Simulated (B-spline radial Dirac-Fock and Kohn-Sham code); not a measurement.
**How the binding energies of Cf⁹³⁺ add up**

System: Cf⁹³⁺ in the configuration [He] 2s2 2p1; nuclear rms radius 5.8435 fm (A = 251).

Calculated with a radial atomic solver, using Dirac-Fock (average of configuration) total-energy differences with a finite nucleus, the Breit interaction including its frequency dependence, and self-energy and vacuum-polarisation corrections. The model has no electron correlation. Energies are counted from the vacuum level.

All terms are in eV, carry their sign (relaxation lowers the binding energy) and add up to the binding energy; ⟨r⟩ is the mean radius of the orbital in the initial state.

```
subshell  −ε (Koopmans)  relaxation    Breit      QED  binding energy  ⟨r⟩ (bohr)
      1s       149214.9      -11.61  -472.92  -326.10        148404.2       0.012
      2s        37579.5       -0.97   -57.34   -60.62         37460.5       0.050
      2p        33436.0       -0.91   -50.74    -9.65         33374.7       0.050
```

For the deepest level, K (1s), the Breit terms make up -0.319 % of the binding energy, QED -0.220 % and orbital relaxation -0.008 %.

Going to the tabulated ground configuration of the next ion removes an electron from L2,3 (2p), computed at 33374.7 eV. NIST lists 37100 ± 400 eV as the ionisation energy of this species (theoretical), +3725.31 eV from the computed value. Where a p, d or f shell is open in either ion the computed value averages over both j values and all terms, while the table refers to the lowest levels; that difference holds spin-orbit splitting (largest in heavy or highly charged ions), term energies where several electrons share open shells, and correlation, and it can reach 10 % or more.
